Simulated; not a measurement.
Results of a calculation; reference values are marked as such.
Question: Isoelectronic series with 15 electrons, all held in the configuration [Ne] 3s2 3p3, which need not be the ground one along the series. Level of theory: scalar-relativistic Kohn-Sham, PBE, spin-polarised, spherical densities, finite nucleus; open shells are filled with parallel spins first (spin-orbit coupling, left out, can overturn this in heavy ions); Fermi nuclear charge, rms radius of each element as measured or else 0.836 A^(1/3) + 0.57 fm (a radial shooting solver on a logarithmic mesh with Libxc functionals). Total energies (hartree) and mean radii <r> (bohr) (* marks an orbital that is empty in some or all of the ions):

ion    E (hartree)  3p down*   3p up  3s down
P       -341.97064     2.469   2.327    1.904
Ca5+    -672.22765     1.127   1.114    1.074
Mn10+  -1119.40793    0.7619  0.7571   0.7568
Zn15+  -1684.95395    0.5785  0.5760   0.5852
Br20+  -2370.95476    0.4667  0.4651   0.4768
Zr25+  -3180.04759    0.3910  0.3900   0.4016
Rh30+  -4115.43554    0.3362  0.3354   0.3463
Sn35+  -5180.95932    0.2946  0.2940   0.3037
Nd45+   -7721.4373    0.2354  0.2351   0.2422
Tb50+   -9208.0873    0.2136  0.2133   0.2191
Yb55+  -10848.5352    0.1952  0.1949   0.1995
Re60+  -12651.7739    0.1795  0.1793   0.1825
Hg65+  -14628.2484    0.1659  0.1658   0.1677
At70+  -16790.6660    0.1541  0.1539   0.1546

Estimate the row of Cs40+.

Answer: E (hartree) -6381.1674; 3p down* 0.2619; 3p up 0.2614; 3s down 0.2698.

Time and hardware: 15 timed runs behind this took 0.08 to 0.1 s of wall time each (median 0.08 s), on one thread (processor not recorded).
